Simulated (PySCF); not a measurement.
Isomers of C6H15O2P, mass 150.081 u with the commonest isotopes. Method used: PBE0/pcSseg-1 in PySCF (dipole) on a GFN2-xTB geometry, gas phase. One conformer each, none proved a minimum here; rigid rotors.

Question: Order these by rotational constant A, largest first.
A. `[CH3:1][CH2:2][CH2:3][P@:4](=[O:5])([OH:6])[CH:7]([CH3:8])[CH3:9]` with C1–C2–C3–P4 -177°, C2–C3–P4–O5 48°, C3–P4–O6–H 127°, C3–P4–C7–C8 52°
B. `[CH3:1][CH2:2][CH2:3][CH2:4][P@@:5](=[O:6])([OH:7])[CH2:8][CH3:9]` with C1–C2–C3–C4 178°, C2–C3–C4–P5 176°, C3–C4–P5–O6 -47°, C4–P5–O7–H -128°, C4–P5–C8–C9 -55°
C. `[CH3:1][CH2:2][P@:3]([CH3:4])(=[O:5])[CH2:6][CH2:7][O:8][CH3:9]` with C1–C2–P3–C4 66°, C2–P3–C6–C7 161°, P3–C6–C7–O8 59°, C6–C7–O8–C9 -165°
D. `[CH3:1][CH2:2][P@:3](=[O:4])([OH:5])[C:6]([CH3:7])([CH3:8])[CH3:9]` with C1–C2–P3–O4 50°, C2–P3–O5–H 126°
E. `[CH3:1][CH2:2][C@@H:3]([CH3:4])[P@:5](=[O:6])([OH:7])[CH2:8][CH3:9]` with C1–C2–C3–C4 -60°, C2–C3–P5–O6 -79°, C3–P5–O7–H 128°, C3–P5–C8–C9 56°

Answer: C (2812 MHz), B (2456 MHz), D (2034 MHz), A (1924 MHz), E (1663 MHz).

Question: Order these by rotational constant B, largest first.
A. `[CH3:1][CH2:2][CH2:3][P@:4](=[O:5])([OH:6])[CH:7]([CH3:8])[CH3:9]` with C1–C2–C3–P4 -177°, C2–C3–P4–O5 48°, C3–P4–O6–H 127°, C3–P4–C7–C8 52°
B. `[CH3:1][CH2:2][CH2:3][CH2:4][P@@:5](=[O:6])([OH:7])[CH2:8][CH3:9]` with C1–C2–C3–C4 178°, C2–C3–C4–P5 176°, C3–C4–P5–O6 -47°, C4–P5–O7–H -128°, C4–P5–C8–C9 -55°
C. `[CH3:1][CH2:2][C@@H:3]([CH3:4])[P@:5](=[O:6])([OH:7])[CH2:8][CH3:9]` with C1–C2–C3–C4 -60°, C2–C3–P5–O6 -79°, C3–P5–O7–H 128°, C3–P5–C8–C9 56°
D. `[CH3:1][CH2:2][P@:3](=[O:4])([OH:5])[C:6]([CH3:7])([CH3:8])[CH3:9]` with C1–C2–P3–O4 50°, C2–P3–O5–H 126°
E. `[CH3:1][CH2:2][P@:3]([CH3:4])(=[O:5])[CH2:6][CH2:7][O:8][CH3:9]` with C1–C2–P3–C4 66°, C2–P3–C6–C7 161°, P3–C6–C7–O8 59°, C6–C7–O8–C9 -165°
F. `[CH3:1][CH2:2][CH2:3][P@@H:4](=[O:5])[CH2:6][CH2:7][CH2:8][OH:9]` with C1–C2–C3–P4 172°, C2–C3–P4–O5 -54°, C3–P4–C6–C7 45°, P4–C6–C7–C8 59°, C6–C7–C8–O9 -71°

Answer: C (1145 MHz), D (1043 MHz), F (892.8 MHz), A (845.0 MHz), E (776.4 MHz), B (648.2 MHz).

Question: Order these by dipole moment, largest first.
A. `[CH3:1][CH2:2][P@:3](=[O:4])([OH:5])[C:6]([CH3:7])([CH3:8])[CH3:9]` with C1–C2–P3–O4 50°, C2–P3–O5–H 126°
B. `[CH3:1][CH2:2][CH2:3][CH2:4][P@@:5](=[O:6])([OH:7])[CH2:8][CH3:9]` with C1–C2–C3–C4 178°, C2–C3–C4–P5 176°, C3–C4–P5–O6 -47°, C4–P5–O7–H -128°, C4–P5–C8–C9 -55°
C. `[CH3:1][CH2:2][CH2:3][P@@H:4](=[O:5])[CH2:6][CH2:7][CH2:8][OH:9]` with C1–C2–C3–P4 172°, C2–C3–P4–O5 -54°, C3–P4–C6–C7 45°, P4–C6–C7–C8 59°, C6–C7–C8–O9 -71°
D. `[CH3:1][CH2:2][P@:3]([CH3:4])(=[O:5])[CH2:6][CH2:7][O:8][CH3:9]` with C1–C2–P3–C4 66°, C2–P3–C6–C7 161°, P3–C6–C7–O8 59°, C6–C7–O8–C9 -165°

Answer: C (5.43 D), D (2.91 D), B (2.64 D), A (2.46 D).

```json
{"SMILES": "CCCC[P@@](=O)(O)CC", "point group": "C1", "Ia (u·Å²)": "205.81", "Ib (u·Å²)": "779.69", "Ic (u·Å²)": "854.09", "κ": "-0.94", "μa (D)": "0.22", "μb (D)": "2.51", "μc (D)": "0.80"}
{"SMILES": "CC[P@](C)(=O)CCOC", "point group": "C1", "Ia (u·Å²)": "179.72", "Ib (u·Å²)": "650.90", "Ic (u·Å²)": "682.46", "κ": "-0.97", "μa (D)": "0.23", "μb (D)": "1.37", "μc (D)": "2.56"}
{"SMILES": "CC[P@](=O)(O)C(C)(C)C", "point group": "C1", "Ia (u·Å²)": "248.48", "Ib (u·Å²)": "484.40", "Ic (u·Å²)": "509.18", "κ": "-0.90", "μa (D)": "0.73", "μb (D)": "1.71", "μc (D)": "1.60"}
{"SMILES": "CCC[P@](=O)(O)C(C)C", "point group": "C1", "Ia (u·Å²)": "262.62", "Ib (u·Å²)": "598.06", "Ic (u·Å²)": "636.33", "κ": "-0.91", "μa (D)": "0.28", "μb (D)": "1.91", "μc (D)": "1.57"}
{"SMILES": "CC[C@@H](C)[P@](=O)(O)CC", "point group": "C1", "Ia (u·Å²)": "303.89", "Ib (u·Å²)": "441.35", "Ic (u·Å²)": "521.24", "κ": "-0.49", "μa (D)": "0.45", "μb (D)": "1.60", "μc (D)": "1.97"}
{"SMILES": "CCC[P@@H](=O)CCCO", "point group": "C1", "Ia (u·Å²)": "307.08", "Ib (u·Å²)": "566.09", "Ic (u·Å²)": "696.70", "κ": "-0.64", "μa (D)": "3.79", "μb (D)": "3.89", "μc (D)": "0.16"}
```

Run times: 6 timed runs behind this (PBE0/pcSseg-1 NMR shielding; inputs of 24 atoms) took 51 s to 3.3 min of wall time each (median 2.5 min), on one thread of Arm Neoverse V1 (where recorded). Some hosts were shared with other jobs.
